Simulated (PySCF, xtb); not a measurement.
Al(H)(Me)2(PH3) (C₂H₁₀AlP), SMILES P.[CH3][AlH][CH3] (of its parts, which are bonded in the computed structure), neutral, multiplicity 1.

Harmonic wavenumbers (cm⁻¹) from GFN2-xTB (xtb) at its own minimum, in rising order: 60, 63, 82, 106, 118, 128, 203, 207, 221, 384, 451, 465, 501, 594, 626, 646, 719, 1078, 1102, 1125, 1322, 1322, 1459, 1464, 1466, 1469, 1611, 2315, 2378, 2398, 2892, 2900, 2901, 2905, 2925, 2928.

Problem. What does PBE-D3(BJ)/def2-SVP in PySCF give at its own minimum? (An estimate is asked for; the answer gives what the named calculation found.)

Solution. 70, 89, 100, 112, 120, 155, 220, 286, 320, 490, 514, 555, 573, 640, 692, 713, 734, 960, 1073, 1075, 1160, 1162, 1377, 1381, 1384, 1388, 1792, 2367, 2394, 2401, 2952, 2953, 3039, 3039, 3054, 3054. Paired by order, the mean absolute difference is 71 cm⁻¹ and the zero-point energies are 62.2 and 63.5 kcal/mol.
